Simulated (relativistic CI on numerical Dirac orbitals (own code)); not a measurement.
# Inner-shell lines of Db⁸⁵⁺

Calculated at this level of theory: Dirac-Coulomb-Breit CI, orbitals from a KLI potential per configuration, model QED, unscaled Slater integrals (own radial code, finite nucleus).

CI space (outside the closed core 1s2 2s2 3s2 3p6): 2p⁶3d², 2p⁵3d³, 2p⁵3d²4s, 2p⁵3d²4d. Levels of other configurations are missing.

The table holds the strongest lines. The upper levels have an inner-shell vacancy. Auger decay, open to those above the ionisation limit, is not computed, and radiative decays to configurations outside the model are missing too. Absolute energies can be off by a few tenths of a per cent, so close lines can change order. LS names give the leading component, which can be well under half, for lower levels too. Brackets number the levels in order of energy.

```
 E (eV)                Upper           Lower   A (s⁻¹)  gA (s⁻¹)
18912.4     2p⁵3d³ ³G°5 [71]  2p⁶3d² ³F4 [7]  2.20e+15  2.42e+16
18927.4     2p⁵3d³ ³F°4 [49]  2p⁶3d² ³F3 [3]  3.12e+15  2.80e+16
18940.6     2p⁵3d³ ¹H°5 [58]  2p⁶3d² ¹G4 [5]  3.97e+15  4.37e+16
18945.5     2p⁵3d³ ³P°2 [77]  2p⁶3d² ¹D2 [8]  4.46e+15  2.23e+16
18947.1     2p⁵3d³ ³D°1 [30]  2p⁶3d² ³F2 [1]  1.01e+16  3.02e+16
18949.9     2p⁵3d³ ³F°2 [31]  2p⁶3d² ³F2 [1]  8.59e+15  4.30e+16
18951.4     2p⁵3d³ ³G°3 [32]  2p⁶3d² ³F2 [1]  9.49e+15  6.64e+16
18954.1     2p⁵3d³ ¹P°1 [35]  2p⁶3d² ³P0 [2]  1.01e+16  3.02e+16
18956.7     2p⁵3d³ ³D°3 [78]  2p⁶3d² ¹D2 [8]  4.06e+15  2.84e+16
18960.3     2p⁵3d³ ¹D°2 [57]  2p⁶3d² ³F3 [3]  5.50e+15  2.75e+16
18960.5     2p⁵3d³ ¹G°4 [63]  2p⁶3d² ¹G4 [5]  1.13e+16  1.01e+17
18960.9     2p⁵3d³ ³F°4 [76]  2p⁶3d² ³F4 [7]  9.99e+15  8.99e+16
18965.6     2p⁵3d³ ³D°2 [59]  2p⁶3d² ³F3 [3]  4.77e+15  2.38e+16
18968.0     2p⁵3d³ ³P°1 [67]  2p⁶3d² ³P1 [6]  8.11e+15  2.43e+16
18968.1     2p⁵3d³ ¹F°3 [66]  2p⁶3d² ¹G4 [5]  1.04e+16  7.28e+16
18968.4     2p⁵3d³ ³D°2 [65]  2p⁶3d² ³P2 [4]  6.23e+15  3.11e+16
18970.9     2p⁵3d³ ³F°3 [60]  2p⁶3d² ³F3 [3]  6.64e+15  4.65e+16
18980.2     2p⁵3d³ ³D°3 [79]  2p⁶3d² ³F4 [7]  1.09e+16  7.60e+16
24388.5  2p⁵3d²4d ³G°3 [175]  2p⁶3d² ³F2 [1]  3.36e+15  2.35e+16
26093.8    2p⁵3d³ ³F°2 [392]  2p⁶3d² ³F2 [1]  5.61e+15  2.81e+16
26108.1    2p⁵3d³ ¹G°4 [402]  2p⁶3d² ¹G4 [5]  8.67e+15  7.80e+16
26109.1    2p⁵3d³ ³H°4 [414]  2p⁶3d² ³F4 [7]  3.98e+15  3.58e+16
26112.0    2p⁵3d³ ³F°3 [401]  2p⁶3d² ³P2 [4]  5.62e+15  3.93e+16
26115.9    2p⁵3d³ ³S°1 [403]  2p⁶3d² ³P2 [4]  8.33e+15  2.50e+16
26118.4    2p⁵3d³ ³D°1 [393]  2p⁶3d² ³F2 [1]  9.37e+15  2.81e+16
26120.0    2p⁵3d³ ³D°2 [400]  2p⁶3d² ³F3 [3]  8.26e+15  4.13e+16
26127.5    2p⁵3d³ ³G°5 [416]  2p⁶3d² ³F4 [7]  7.31e+15  8.04e+16
26128.6    2p⁵3d³ ³D°3 [417]  2p⁶3d² ³F4 [7]  5.42e+15  3.80e+16
26128.8    2p⁵3d³ ³F°3 [401]  2p⁶3d² ³F3 [3]  3.16e+15  2.21e+16
26129.1    2p⁵3d³ ³F°2 [420]  2p⁶3d² ¹D2 [8]  5.58e+15  2.79e+16
26129.2    2p⁵3d³ ¹G°4 [402]  2p⁶3d² ³F3 [3]  2.52e+15  2.27e+16
26129.5    2p⁵3d³ ³G°4 [418]  2p⁶3d² ³F4 [7]  3.49e+15  3.14e+16
26131.1    2p⁵3d³ ³D°3 [421]  2p⁶3d² ¹D2 [8]  5.65e+15  3.95e+16
26132.6    2p⁵3d³ ³P°2 [405]  2p⁶3d² ³P1 [6]  4.53e+15  2.26e+16
26138.2    2p⁵3d³ ³F°3 [404]  2p⁶3d² ¹G4 [5]  5.53e+15  3.87e+16
```

Run time: the run behind this took 4.1 s on one thread (processor not recorded).
